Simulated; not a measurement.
A nudged elastic band was laid between two geometries of H$_{7}$NOSi$_{2}$Te (12 atoms, charge 0, multiplicity 1).

Theory: RKS B3LYP-D4/def2-SVP.

```
movable images  : 9
climbing image  : yes
spring          : 5.0 eV/Å²
optimiser       : quadratic models (default)
start path      : through a guess of the saddle point
force threshold : 0.03 eV/Å
iteration limit : 33
end points      : relaxed
```

First end point:

```xyz
12
Properties=species:S:1:pos:R:3
N -1.787 -0.385 0.292
Si -0.150 -0.914 0.330
O 0.671 -0.448 1.716
Si 1.094 0.199 -1.313
Te 0.706 2.664 -0.813
H -2.038 0.584 0.125
H -2.571 -1.019 0.191
H -0.211 -2.402 0.196
H 0.215 -0.613 2.551
H 2.552 -0.118 -1.356
H 0.531 0.005 -2.683
H 1.066 2.393 0.797
```

Last end point:

```xyz
12
Properties=species:S:1:pos:R:3
N -1.516 -0.651 0.186
Si 0.399 -1.440 0.397
O 0.724 -0.379 1.718
Si 1.122 0.121 -1.317
Te 0.239 2.450 -0.674
H -1.472 0.378 0.067
H -2.027 -1.040 -0.611
H -2.057 -0.848 1.031
H 0.905 -0.861 2.534
H 2.600 0.201 -1.541
H 0.508 -0.108 -2.669
H 0.652 2.122 0.915
```

(1) What changes between the two ends?

(2) Give the energies along the band, and the barrier.

(3) What is the geometry of the highest image?

## Answers

(1) Bonds broken: Si2–H8. Bonds formed: N1–H8.

(2) It converged. The highest image is number 5 of 0 to 10, 3.01 eV above the first end and 1.88 eV above the last; the last end lies 1.13 eV above the first. Neighbouring images differ by up to 1.4 eV, so the band resolves the path poorly. A vibrational analysis at the climbing image gives one clearly imaginary mode, 1534i cm⁻¹: a first-order saddle point. The orbitals stay closed-shell, which can raise the energy where a bond breaks towards radicals; this wasn't checked here.

| image | path coordinate (Å) | energy (eV) | Si2–H8 (Å) | N1–H8 (Å) |
| --- | --- | --- | --- | --- |
| 0 | 0.00 | 0.00 | 1.49 | 2.56 |
| 1 | 0.55 | 0.02 | 1.50 | 2.57 |
| 2 | 1.11 | 0.10 | 1.50 | 2.56 |
| 3 | 1.66 | 0.43 | 1.49 | 2.39 |
| 4 | 2.21 | 1.64 | 1.50 | 1.96 |
| 5 | 2.76 | 3.01 | 1.64 | 1.43 |
| 6 | 3.28 | 1.80 | 2.05 | 1.05 |
| 7 | 3.81 | 1.29 | 2.50 | 1.02 |
| 8 | 4.33 | 1.18 | 2.63 | 1.02 |
| 9 | 4.85 | 1.15 | 2.63 | 1.02 |
| 10 | 5.37 | 1.13 | 2.60 | 1.02 |

(3) 
```xyz
12
Properties=species:S:1:pos:R:3
N -1.695 -0.523 0.257
Si 0.118 -1.110 0.356
O 0.659 -0.311 1.749
Si 1.207 0.144 -1.341
Te 0.441 2.535 -0.936
H -2.030 0.232 0.864
H -2.164 -0.508 -0.651
H -1.325 -1.861 0.581
H 0.684 -0.857 2.544
H 2.697 0.027 -1.376
H 0.685 -0.192 -2.702
H 0.799 2.366 0.689
```

Time of the run: 11 min on 2 threads of Arm Neoverse V2, on a shared host, peak memory 0.35 GiB.
